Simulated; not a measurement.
All-electron atom: Ti+ in [Ar] 3d1.75 4s1 4d0.25 (fractional occupations, a model configuration). Method: Dirac Kohn-Sham, exchange-only B88, spin-unpolarised, spherical densities, point nucleus; open shells fill j = l - 1/2 first; computed with a radial shooting solver on a logarithmic mesh with Libxc functionals.

Normalised radial functions P(r) = r R(r) (large component), r in bohr:

| r | 3s1/2 | 3d5/2 | 4d3/2 |
|---|---|---|---|
| 0.01143 | 0.1991 | 0.0001 | 0.0000 |
| 0.01537 | 0.2426 | 0.0002 | 0.0001 |
| 0.02066 | 0.2850 | 0.0005 | 0.0001 |
| 0.02756 | 0.3165 | 0.0011 | 0.0003 |
| 0.03705 | 0.3249 | 0.0025 | 0.0006 |
| 0.04941 | 0.2910 | 0.0055 | 0.0014 |
| 0.06644 | 0.1922 | 0.0119 | 0.0029 |
| 0.08932 | 0.0160 | 0.0249 | 0.0062 |
| 0.1191 | -0.2161 | 0.0492 | 0.0121 |
| 0.1602 | -0.4560 | 0.0941 | 0.0232 |
| 0.2136 | -0.5819 | 0.1668 | 0.0409 |
| 0.2872 | -0.4722 | 0.2790 | 0.0682 |
| 0.3862 | -0.0661 | 0.4275 | 0.1038 |
| 0.515 | 0.5009 | 0.5879 | 0.1410 |
| 0.6925 | 0.9842 | 0.7303 | 0.1707 |
| 0.9236 | 1.1037 | 0.7970 | 0.1760 |
| 1.242 | 0.8467 | 0.7602 | 0.1446 |
| 1.669 | 0.4493 | 0.6318 | 0.0715 |
| 2.227 | 0.1642 | 0.4596 | -0.0374 |
| 2.994 | 0.0360 | 0.2800 | -0.1783 |
| 3.993 | 0.0045 | 0.1383 | -0.3136 |
| 5.368 | 0.0002 | 0.0488 | -0.3986 |
| 7.217 | 0.0000 | 0.0111 | -0.3818 |
| 9.626 | 0.0000 | 0.0015 | -0.2687 |
| 12.94 | 0.0000 | 0.0001 | -0.1244 |
| 17.26 | 0.0000 | 0.0000 | -0.0348 |
| 23.21 | 0.0000 | 0.0000 | -0.0046 |

3s1/2: eigenvalue -71.002 eV, 2 radial nodes at r = 0.0913, 0.400 bohr, <r> = 1.01 bohr, 90 % of the charge inside 1.51 bohr. 3d5/2 (empty): eigenvalue -12.321 eV, 0 radial nodes, <r> = 1.48 bohr, 90 % of the charge inside 2.57 bohr. 4d3/2: eigenvalue -2.821 eV, 1 radial node at r = 2.04 bohr, <r> = 6.96 bohr, 90 % of the charge inside 10.5 bohr.

Timing: the calculation behind this took 0.1 s on one thread (processor not recorded).
